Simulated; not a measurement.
# Ligand exchange: SnH3Cl + C3H9N → SnH3(NH2) + C3H7Cl

Species: SnH3Cl `[Cl][SnH3]`, singlet; C3H9N (propylamine) `CCCN`, singlet; SnH3(NH2), singlet; C3H7Cl (1-chloropropane) `CCCCl`, singlet. The partners trade Cl for NH2: Sn–Cl and C–NH2 bonds give way to Sn–NH2 and C–Cl.

Shapes, held fixed at every level: PBE0-D4/def2-TZVP. Flexible molecules stand in one conformer, not always the lowest. Programs: an electronic-structure code. Electronic energies: no zero-point or thermal term.

Estimate ΔE of this reaction.

The highest level, CCSD(T)/def2-TZVPP, gives ΔE = +78.8 kJ/mol; the levels span +76.6 to +98.4. The column of differences is taken from that level and isn't an error. No measured value is set beside it here. For atoms past krypton def2 sets carry core potentials with scalar relativity. Correlated rows may include outer-core shells of Sn, which these sets cover unevenly.

```
               level                   kind  ΔE (kJ/mol)  less CCSD(T)/def2-TZVPP
       HF/def2-TZVPP           Hartree–Fock        +98.4                    +19.6
   PBE-D4/def2-TZVPP                    GGA        +81.0                     +2.2
r2SCAN-D4/def2-TZVPP               meta-GGA        +84.4                     +5.6
  PBE0-D4/def2-TZVPP          global hybrid        +86.5                     +7.7
   B2PLYP/def2-TZVPP          double hybrid        +82.0                     +3.2
      MP2/def2-TZVPP    perturbation theory        +76.6                     -2.2
     CCSD/def2-TZVPP  coupled cluster or CI        +82.1                     +3.3
  CCSD(T)/def2-TZVPP  coupled cluster or CI        +78.8                      0.0
```

Time and hardware: 24 timed runs behind this (inputs of 5 to 13 atoms) took 1.1 s to 7.6 min of wall time each (median 4.1 s), on 1 to 4 threads of various Arm Neoverse and Intel Xeon processors (where recorded). Of these: PBE-D4/def2-TZVPP single point (4 runs), 1.1 to 3.8 s each on 2 to 4 threads; CCSD(T)/def2-TZVPP single point (4 runs), 5.5 s to 7.6 min each on 2 to 4 threads. This isn't a like-for-like benchmark. Some hosts were shared with other jobs. The program was a development build.
